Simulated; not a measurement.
Reactions of C2H8AlBO (`[BH2][AlH][CH2]OC`).

Calculated with an electronic-structure code (gas phase, PBE0-D4/def2-TZVP geometries, no zero-point term in ΔE). CCSD(T)/CBS adds triple-zeta CCSD(T) − MP2 to the extrapolated MP2 energy (def2 sets, frozen cores). This one scheme is used for every species. def2 core potentials past Kr. For Sb outer-core shells are correlated without core-valence functions, which leaves a few kJ/mol of doubt a bond. Each species was taken in one conformer, which may not be the lowest.

```json
{"reaction": "`[BH2][AlH][CH2]OC` + H₂ → `[BH2][AlH2]` + `COC`", "CCSD/CBS(def2) (kJ/mol)": "-55"}
{"reaction": "`[BH2][AlH][CH2]OC` + `[CH3][Al]([CH3])[CH2]O` → `B[CH2][Al]([CH3])[CH3]` + `CO[CH2][AlH][OH]`", "CCSD/CBS(def2) (kJ/mol)": "-352"}
{"reaction": "`[BH2][AlH][CH2]OC` + SiH₄ → `CO[CH2][AlH][SiH3]` + BH₃", "CCSD/CBS(def2) (kJ/mol)": "-37"}
{"reaction": "`[BH2][AlH][CH2]OC` + H₂O → `CO[CH2][AlH][OH]` + BH₃", "CCSD/CBS(def2) (kJ/mol)": "-175"}
{"reaction": "`[BH2][AlH][CH2]OC` + `[SiH3]S` → `COCS[SiH3]` + `[BH2][AlH2]`", "CCSD/CBS(def2) (kJ/mol)": "5"}
{"reaction": "`[BH2][AlH][CH2]OC` + CH₃SH → `[BH2][AlH][S]C` + `COC`", "CCSD/CBS(def2) (kJ/mol)": "-148"}
{"reaction": "`[BH2][AlH][CH2]OC` + `N=C(N)F` → `BNC(=N)F` + `CO[CH2][AlH2]`", "CCSD/CBS(def2) (kJ/mol)": "-167"}
{"reaction": "`[BH2][AlH][CH2]OC` + H₂ → `CO[CH2][AlH2]` + BH₃", "CCSD/CBS(def2) (kJ/mol)": "-61"}
{"reaction": "`[BH2][AlH][CH2]OC` + `C[S][SbH2]` → `[BH2][AlH][S]C` + `CO[CH2][SbH2]`", "CCSD/CBS(def2) (kJ/mol)": "-75"}
{"reaction": "`[BH2][AlH][CH2]OC` + `C[SiH2]N(C)[SiH3]` → `BN([SiH3])[SiH2]C` + `CO[CH2][AlH][CH3]`", "CCSD/CBS(def2) (kJ/mol)": "-251"}
```

Task: Give the CCSD(T)/CBS values in the same order. (An estimate is asked.)

Result: the program gave: -44, -349, -33, -169, 9, -142, -162, -50, -69, -248 kJ/mol.

Largest T1 diagnostic: 0.014, for `[BH2][AlH][CH2]OC`.

Wall-clock times of runs on species here (2 to 16 atoms): PBE0-D4/def2-TZVP relaxation (23 runs), 0.15 s to 1.9 min each on 2 to 4 threads, plus one NVIDIA H100 GPU for 2 of the runs; PBE0-D4/def2-TZVP vibrational analysis (19 runs), 0.15 s to 4.5 min each on 2 to 4 threads, plus one NVIDIA H100 GPU for 2 of the runs. They ran on various AMD EPYC, Arm Neoverse and Intel Xeon processors (where recorded). Some hosts and some GPUs were shared, and the program was a development build.
